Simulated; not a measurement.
`C[NH][GeH2][OH]` → CH₃NH₂ + `[OH][GeH]`  (germylene formation by 1,1-elimination)

Computed with an electronic-structure code on PBE0-D4/def2-TZVP structures; ΔE is electronic, products minus reactants. CBS: MP2 limit from def2 TZ/QZ plus the TZ coupled-cluster correction, frozen cores. DFT in def2-TZVPP. B3LYP here is the variant with VWN-RPA as its local correlation; programs differ in this. For Ge outer-core shells are correlated without core-valence functions, which leaves a few kJ/mol of doubt a bond. Scalar relativity is left out up to krypton. Each species was taken in one conformer, which may not be the lowest.

CCSD(T)/CBS gives +28.6 kcal/mol.

Problem. Another level gave +33.9 kcal/mol. Which?
A. B3LYP/def2-TZVPP
B. SCS-MP2/def2-TZVPP
C. MP2/def2-TZVPP
D. r2SCAN/def2-TZVPP

Solution. C. MP2/def2-TZVPP 33.9, r2SCAN 29.1, B3LYP 20.6, SCS-MP2/def2-TZVPP 31.2 kcal/mol.

Largest T1 diagnostic among the species: 0.016.

From PBE to PBE0 (25 % exact exchange), in def2-TZVPP and without D4, ΔE moves by +4.3 kcal/mol. In def2-TZVPP, CCSD(T) changes the Hartree–Fock value by +4.1 kcal/mol (the triples alone add +0.5 kcal/mol) and MP2 changes it by +7.5 kcal/mol.

CCSD(T)/CBS has its own doubt, a few kJ/mol and more with outer-core shells, so smaller differences from it don't rank the levels.

Wall-clock times of runs on species here (4 to 11 atoms): PBE0-D4/def2-TZVPP single point (3 runs), 1.1 to 2.1 s each on 2 to 4 threads; PBE0-D4/def2-TZVP vibrational analysis (2 runs), 14 to 25 s each on 2 threads. They ran on AMD EPYC 7R13 or Arm Neoverse V2 (where recorded). Some hosts were shared, so the times are rough. The program was a development build.
